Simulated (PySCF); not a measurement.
**Worked example: chemical shift, span and skew from a shielding tensor**

Al2(mu-H)2(F)4 (Al2F4H2), SMILES [AlH]([F])[F].[F][AlH][F] (of the two monomers; the molecule is their bridged dimer), neutral, multiplicity 1. Atoms are numbered in the order given.

```xyz
8

Al     0.0000     0.0000     1.2650
Al     0.0000     0.0000    -1.2650
H      1.1805     0.0000     0.0000
F      0.0000     1.4568     2.0412
F      0.0000    -1.4568     2.0412
H     -1.1805     0.0000     0.0000
F      0.0000     1.4568    -2.0412
F      0.0000    -1.4568    -2.0412
```

Coordinates come from a PBE0-D3(BJ)/def2-SVP optimisation. The isomer is the one that the SMILES or the coordinates give; other isomers of the formula were not compared.

GIAO shieldings from PBE0/pcSseg-1 (PySCF), non-relativistic, no solvent. The symmetric part of the tensor of F4 has the principal values 305.2, 372.4, 463.0 ppm. The same nucleus in CFCl3 has σ = 167.2 ppm at this level (PySCF, at its B3LYP-D3(BJ)/def2-TZVP geometry).

Problem. Work out the isotropic shielding, the ¹⁹F shift against CFCl3, the span and the skew.

Solution. 
σ(iso) = (σ11 + σ22 + σ33)/3 = 380.2 ppm. δ = σ(ref) − σ(iso) = 167.2 − (380.2) = -213.0 ppm.
Span Ω = σ33 − σ11 = 157.8 ppm. Skew κ = 3(σ(iso) − σ22)/Ω = 0.15. Tumbling in solution averages the tensor to δ; in a static solid the shielding alone would spread this spin-1/2 line over Ω.
